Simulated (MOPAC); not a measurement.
Isomers of C2H6BCl, B3LYP-D3(BJ)/def2-TZVP minima; one conformer of each, the lowest of an xTB search, which can miss the lowest at this level.

A: CCBCl

B: B(Cl)(C)C

The values were computed with MOPAC for AM1 (differences of heats of formation). Values without a source in brackets are computed.

Task: Rank these by electronic energy (lowest first), as AM1 gives it.

Result: B (0.000 eV), A (0.371 eV)
